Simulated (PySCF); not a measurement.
In(Cl)2(NHMe) (CH₄Cl₂InN), SMILES C[NH][In]([Cl])[Cl].

The structure is a stationary point at r2SCAN-D4/def2-SVP. The structure was generated by enumeration; whether it is a known compound was not checked. The def2 effective core potentials stand for the cores of In; spin–orbit coupling is left out. The values are those of a single conformer.

Two levels are set side by side: TDA-PBE/def2-SVPD (PySCF) and TDA-B3LYP/def2-SVPD (PySCF). Vertical, same geometry. The lowest singlet is HOMO→LUMO 96 % with PBE and HOMO→LUMO 95 % with the other functional; states are paired by order. Differences are taken from unrounded values.

```tsv
quantity	TDA-PBE
lowest singlet excitation (eV)	3.05
lowest triplet excitation (TDA) (eV)	2.52
first bright state (f over 0.05) (eV)	4.82
its oscillator strength	0.08
```

Task: These are the TDA-PBE values. What does TDA-B3LYP give? (The exact figures need the calculation; the answer reports its results.)

Result: 
```csv
quantity,TDA-B3LYP,TDA-PBE minus TDA-B3LYP
lowest singlet excitation (eV),3.50,-0.45
lowest triplet excitation (TDA) (eV),2.91,-0.39
first bright state (f over 0.05) (eV),5.27,-0.46
its oscillator strength,0.09,-0.02
```

Functionals without exact exchange tend to place singlet excitations lower, as here. Differences between two approximate levels are no errors against the true value.

Rough cost on one machine, each run with all the roots and properties that it gave: TDA-B3LYP against TDA-PBE about 2 times.
